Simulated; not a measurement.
Consider the substitution at a C–O bond: `CC(C)(C)OC=O` + `[CH3][GeH]([NH2])[F]` → `[CH3][GeH]([F])[NH]C(C)(C)C` + `O=CO`.

Computed with an electronic-structure code on PBE0-D4/def2-TZVP structures; ΔE is electronic, products minus reactants. CCSD(T)/CBS is the MP2 limit (def2-TZVPP, def2-QZVPP) plus CCSD(T) − MP2 in def2-TZVPP, frozen cores. This one scheme is used for every species. Functionals use def2-TZVPP. HSE06 is defined as in plane-wave codes. For Ge outer-core shells are correlated without core-valence functions, which leaves a few kJ/mol of doubt a bond. Scalar relativity is left out up to krypton. Each species was taken in one conformer, which may not be the lowest.

(1) Is it downhill or uphill in electronic energy at CCSD(T)/CBS, and by how much? (Best estimate.)

(2) What do these levels give: CAM-B3LYP-D4, B2PLYP, BLYP, HSE06, MP2/def2-TZVPP, SCS-MP2/def2-TZVPP? (An estimate is asked.)

Largest T1 diagnostic among the species: 0.016.

Answers

(1) The calculation gave: Nearly level: ΔE = -1.4 kJ/mol.

(2) The calculation gave: CAM-B3LYP-D4 4.2, B2PLYP 5.2, BLYP 11.6, HSE06 2.8, MP2/def2-TZVPP -6.4, SCS-MP2/def2-TZVPP -2.9 kJ/mol.

The D4 term adds −8.4 kJ/mol with B3LYP and −5.0 kJ/mol with PBE0; it sums over pairs of atoms, weighted by their polarisabilities, and B3LYP, whose exchange is more repulsive, gets the larger term. Leaving LDA and LC-ωPBE aside and taking each functional with its dispersion term where it has one, the values, not all of them listed here, spread over 10.3 kJ/mol, from revPBE-D4 to B97M-V. LDA lies −3.8 kJ/mol from PBE without D4. At CCSD(T), def2-SVP lies −6.9 kJ/mol from the extrapolated value and def2-TZVPP −1.1 kJ/mol.

B3LYP here is the variant with VWN-RPA as its local correlation; programs differ in this.

Wall-clock times of runs on species here (5 to 22 atoms): revPBE-D4/def2-TZVPP single point (4 runs), 1.1 to 4.5 s each on 2 to 6 threads, plus one NVIDIA H100 GPU for 2 of the runs; CCSD(T)/def2-QZVPP single point, 8 min on 2 threads. They ran on various AMD EPYC and Arm Neoverse processors (where recorded). Some hosts and some GPUs were shared, and the program was a development build.
